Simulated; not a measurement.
Eight cases of atomisation energy with Al to Br (electronic energies, kcal/mol), geometries: B3LYP-D3(BJ)/def2-TZVP. Functionals by the program in def2-TZVPD; columns hold the difference against the high level (AFQMC by cisd_afqmc): A = CCSD(T)/CBS(cc-pV(T+d)Z,cc-pV(Q+d)Z) + [CCSDT(Q) - CCSD(T)]/cc-pV(D+d)Z + core + X2C; B = CCSD(T)/CBS(cc-pVQZ,cc-pV5Z) + [CCSDT(Q) - CCSD(T)]/cc-pVDZ; C = CCSD(T)/CBS(cc-pVQZ,cc-pV5Z) + [CCSDT(Q) - CCSD(T)]/cc-pVTZ + [CCSDTQ - CCSDT(Q)]/cc-pVDZ; D = CCSD(T)/CBS(cc-pVTZ,cc-pVQZ) + [CCSDT(Q) - CCSD(T)]/cc-pVDZ; E = CCSD(T)/CBS(cc-pVTZ,cc-pVQZ) + [CCSDT(Q) - CCSD(T)]/cc-pVTZ. The cases were drawn at random from those of this class that have a high level and all functionals, leaving out states under which another spin lies or may lie. Left out are anions, K, Ca, elements past Kr, ionisation of Li, Na and Mg, pi-pi* triplets of linear molecules and other triplets made from a closed-shell parent. Runs that doubt their state, and full CI more than 15 mEh from coupled cluster, are set aside; a case stays where another high level and all functionals remain. AFQMC serves as high level only in triple zeta or larger, with a steady walk, a bar under 0.8 kcal/mol and agreement with other high levels or trials where they ran; where none ran, an unstable determinant or (outside 3d species) a high T1 diagnostic also bars it, so strongly correlated cases are thinned. No case was kept or dropped by the size of a functional's miss. Each difference is the functional minus the high level; affinities count positive where energy is released, gaps as the second state minus the first. Radicals and triplets start from unrestricted determinants; spin-orbit coupling is neglected. Cores are frozen in correlated methods (noble-gas shells, and filled d and f shells in the p block). Rows without X2C or -DK are non-relativistic. CBS(X,Y): correlation extrapolated as X^-3, Hartree-Fock from the larger set (Q,5: extrapolated as (X+1)exp(-9√X)). A bracket is a step between two methods taken in the basis named. The functionals are non-relativistic, so their misses hold any scalar relativity. Double hybrids freeze cores in their MP2 part. '+ core + X2C': CCSD(T) terms for core correlation (cc-pwCVTZ, 1s frozen past Ne) and scalar relativity (cc-pVTZ-DK). For partners of very few electrons the exact lower level stands in for a higher one.

```csv
case,level,value,PBE,B2PLYP,r2SCAN
"CH4BS (SMILES BS[CH2], doublet)",A,567.1,11.9,-6.0,9.0
H3GeOF (SMILES [OH][GeH2][F]),B,469.4,-5.9,-13.2,-7.3
"BH2Se2 (SMILES [SeH][B][SeH], doublet)",D,311.1,14.8,-3.9,14.5
BAsH6 (SMILES B.[AsH3]),E,518.1,1.3,-4.9,5.2
"CH4ClSi (SMILES [SiH2]([CH2])Cl, doublet)",A,538.4,-2.4,-10.1,2.7
GeNH3 (SMILES [NH2][GeH]),C,345.1,6.2,-3.6,-2.2
"CH4NSi (SMILES N(/[SiH3])=[C]\[H], doublet)",A,559.6,9.3,-4.5,-0.2
"SiNH3F (SMILES [SiH](N)F, doublet)",A,482.8,4.3,-6.7,-1.6
```

Over these rows, PBE: mean +4.9, mean absolute 7.0, median absolute 6.0, largest +14.8; B2PLYP: mean -6.6, mean absolute 6.6, median absolute 5.4, largest -13.2; r2SCAN: mean +2.5, mean absolute 5.3, median absolute 3.9, largest +14.5 kcal/mol. PBE lies above in 6 and below in 2 of the eight.
